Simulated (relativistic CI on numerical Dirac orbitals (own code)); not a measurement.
**Calculated levels, Mt¹⁷⁺**

Method of calculation: Dirac-Coulomb-Breit CI, KLI orbitals optimised for each configuration, model QED, unscaled Slater integrals (own radial code, finite nucleus).

CI space (outside the closed core [Xe] 4f14 5d10): 5f⁶6s²6p⁶, 5f⁸6p⁶, 5f⁸6s²6p⁴, 5f⁷6s6p⁶, 5f⁸6s6p⁵, 5f⁵6s²6p⁶7s, 5f⁴6s²6p⁶7s², 5f⁵6s²6p⁶8s. Levels of other configurations are missing.

| No. | Configuration | Term | J | E (cm⁻¹) | % | Landé g | jj configuration (%) |
| --- | --- | --- | --- | --- | --- | --- | --- |
| 41 | 5f⁸6s²6p⁴ | ⁵H | 7 | 64235.4 | 22 | 1.175 | 5f5/2^5 5f7/2^3 6p3/2^2 (90) |
| 42 | 5f⁸6s²6p⁴ | ⁵L | 10 | 64424.1 | 28 | 1.167 | 5f5/2^5 5f7/2^3 6p3/2^2 (86) |
| 43 | 5f⁸6s²6p⁴ | ⁵I | 8 | 65592.3 | 23 | 1.158 | 5f5/2^5 5f7/2^3 6p3/2^2 (87) |
| 44 | 5f⁸6s²6p⁴ | ⁵M | 11 | 65699.3 | 26 | 1.163 | 5f5/2^5 5f7/2^3 6p3/2^2 (81) |
| 45 | 5f⁸6s²6p⁴ | ⁷D | 3 | 65850.4 | 14 | 1.281 | 5f5/2^5 5f7/2^3 6p3/2^2 (73) |
| 46 | 5f⁸6s²6p⁴ | ⁵I | 4 | 66181.8 | 13 | 1.097 | 5f5/2^5 5f7/2^3 6p3/2^2 (81) |
| 47 | 5f⁸6s²6p⁴ | ⁵I | 7 | 66194.8 | 16 | 1.170 | 5f5/2^5 5f7/2^3 6p3/2^2 (81) |
| 48 | 5f⁸6s²6p⁴ | ⁵F | 2 | 66421.4 | 18 | 1.078 | 5f5/2^5 5f7/2^3 6p3/2^2 (69) |
| 49 | 5f⁸6s²6p⁴ | ⁵K | 9 | 67057.1 | 26 | 1.132 | 5f5/2^5 5f7/2^3 6p3/2^2 (85) |
| 50 | 5f⁸6s²6p⁴ | ⁵L | 10 | 68387.2 | 31 | 1.133 | 5f5/2^5 5f7/2^3 6p3/2^2 (92) |
| 51 | 5f⁸6s²6p⁴ | ⁵K | 8 | 70554.8 | 20 | 1.139 | 5f5/2^5 5f7/2^3 6p3/2^2 (79) |
| 52 | 5f⁸6s²6p⁴ | ⁵F | 5 | 70761.8 | 13 | 1.168 | 5f5/2^5 5f7/2^3 6p3/2^2 (81) |
| 53 | 5f⁸6s²6p⁴ | ⁷F | 6 | 70768.4 | 20 | 1.332 | 5f5/2^4 5f7/2^4 6p3/2^2 (62) |
| 54 | 5f⁸6s²6p⁴ | ⁵G | 6 | 71200.7 | 14 | 1.171 | 5f5/2^5 5f7/2^3 6p3/2^2 (85) |
| 55 | 5f⁸6s²6p⁴ | ⁵G | 4 | 71266.4 | 12 | 1.128 | 5f5/2^5 5f7/2^3 6p3/2^2 (73) |
| 56 | 5f⁸6s²6p⁴ | ⁵D | 2 | 71778.8 | 14 | 1.216 | 5f5/2^5 5f7/2^3 6p3/2^2 (49) |
| 57 | 5f⁸6s²6p⁴ | ⁵H | 7 | 71817.1 | 20 | 1.210 | 5f5/2^5 5f7/2^3 6p3/2^2 (91) |
| 58 | 5f⁸6s²6p⁴ | ⁵M | 11 | 71830.5 | 37 | 1.146 | 5f5/2^5 5f7/2^3 6p3/2^2 (90) |
| 59 | 5f⁸6s²6p⁴ | ⁵D | 0 | 71925.6 | 39 |  | 5f5/2^5 5f7/2^3 6p3/2^2 (68) |
| 60 | 5f⁸6s²6p⁴ | ⁵I | 8 | 72766.8 | 25 | 1.161 | 5f5/2^5 5f7/2^3 6p3/2^2 (88) |
| 61 | 5f⁸6s²6p⁴ | ³H | 5 | 73030.5 | 14 | 1.135 | 5f5/2^5 5f7/2^3 6p3/2^2 (80) |
| 62 | 5f⁸6s²6p⁴ | ⁵K | 9 | 73808.2 | 28 | 1.167 | 5f5/2^5 5f7/2^3 6p3/2^2 (85) |
| 63 | 5f⁸6s²6p⁴ | ⁵D | 1 | 74837.6 | 24 | 1.209 | 5f5/2^5 5f7/2^3 6p3/2^2 (70) |
| 64 | 5f⁸6s²6p⁴ | ³H | 6 | 74920.5 | 13 | 1.151 | 5f5/2^5 5f7/2^3 6p3/2^2 (78) |
| 65 | 5f⁸6s²6p⁴ | ⁵G | 5 | 76133.1 | 13 | 1.204 | 5f5/2^5 5f7/2^3 6p3/2^2 (83) |
| 66 | 5f⁸6s²6p⁴ | ⁵F | 3 | 76151.4 | 12 | 1.145 | 5f5/2^5 5f7/2^3 6p3/2^2 (70) |
| 67 | 5f⁸6s²6p⁴ | ⁵L | 10 | 76633.4 | 37 | 1.143 | 5f5/2^5 5f7/2^3 6p3/2^2 (86) |
| 68 | 5f⁸6s²6p⁴ | ⁵D | 4 | 76891.1 | 16 | 1.314 | 5f5/2^5 5f7/2^3 6p3/2^2 (75) |
| 69 | 5f⁸6s²6p⁴ | ³H | 5 | 77493.9 | 12 | 1.149 | 5f5/2^5 5f7/2^3 6p3/2^2 (76) |
| 70 | 5f⁸6s²6p⁴ | ³H | 6 | 77654.5 | 14 | 1.201 | 5f5/2^5 5f7/2^3 6p3/2^2 (84) |
| 71 | 5f⁸6s²6p⁴ | ⁵K | 9 | 78244.8 | 28 | 1.152 | 5f5/2^5 5f7/2^3 6p3/2^2 (86) |
| 72 | 5f⁸6s²6p⁴ | ⁵G | 2 | 78370.5 | 16 | 1.077 | 5f5/2^5 5f7/2^3 6p3/2^2 (71) |
| 73 | 5f⁸6s²6p⁴ | ⁷F | 5 | 78397.2 | 19 | 1.300 | 5f5/2^5 5f7/2^3 6p3/2^2 (74) |
| 74 | 5f⁸6s²6p⁴ | ³G | 3 | 78724.7 | 13 | 1.111 | 5f5/2^5 5f7/2^3 6p3/2^2 (74) |
| 75 | 5f⁸6s²6p⁴ | ³I | 7 | 79005.0 | 19 | 1.145 | 5f5/2^5 5f7/2^3 6p3/2^2 (84) |
| 76 | 5f⁸6s²6p⁴ | ³K | 8 | 79396.2 | 24 | 1.082 | 5f5/2^5 5f7/2^3 6p3/2^2 (89) |
| 77 | 5f⁸6s²6p⁴ | ⁷G | 4 | 80006.2 | 15 | 1.280 | 5f5/2^4 5f7/2^4 6p3/2^2 (44) |
| 78 | 5f⁸6s²6p⁴ | ³G | 5 | 80456.5 | 14 | 1.141 | 5f5/2^5 5f7/2^3 6p3/2^2 (80) |
| 79 | 5f⁸6s²6p⁴ | ³I | 7 | 80676.7 | 16 | 1.091 | 5f5/2^5 5f7/2^3 6p3/2^2 (77) |
| 80 | 5f⁸6s²6p⁴ | ⁵H | 6 | 80811.3 | 12 | 1.132 | 5f5/2^5 5f7/2^3 6p3/2^2 (74) |
| 81 | 5f⁸6s²6p⁴ | ⁵G | 3 | 80877.7 | 14 | 1.163 | 5f5/2^5 5f7/2^3 6p3/2^2 (71) |
| 82 | 5f⁸6s²6p⁴ | ⁵D | 4 | 81315.0 | 13 | 1.158 | 5f5/2^5 5f7/2^3 6p3/2^2 (81) |
| 83 | 5f⁸6s²6p⁴ | ⁵I | 8 | 81446.5 | 18 | 1.119 | 5f5/2^5 5f7/2^3 6p3/2^2 (81) |
| 84 | 5f⁸6s²6p⁴ | ³L | 9 | 81798.7 | 24 | 1.109 | 5f5/2^5 5f7/2^3 6p3/2^2 (86) |
| 85 | 5f⁸6s²6p⁴ | ⁵D | 0 | 82941.8 | 31 |  | 5f5/2^5 5f7/2^3 6p3/2^2 (37) |

Energies count from the lowest computed level. Filled j subshells are mostly left out of the jj labels.

The mean weight of the leading LS term, summed over parents, in these 45 levels is 20 %, and that of the leading jj configuration (from the same eigenvectors) 78 %, so jj coupling describes them better and the LS labels are nominal.

At this charge energies of transitions that change n are usually good to better than 1 %, and those within a shell (Δn = 0) to a few per cent. Terms inside the open d or f shell come out 10 to 20 % too wide with unscaled integrals. The computed lowest level isn't the tabulated ground level, which NIST ASD gives as 5f6 7F0.

LS names give the leading component of a level, which can be under half, so a name can repeat, a term be missing and a line seem to break the LS rules.

Time and hardware: the calculation behind this took 33 s (wall time) on one thread (processor not recorded).
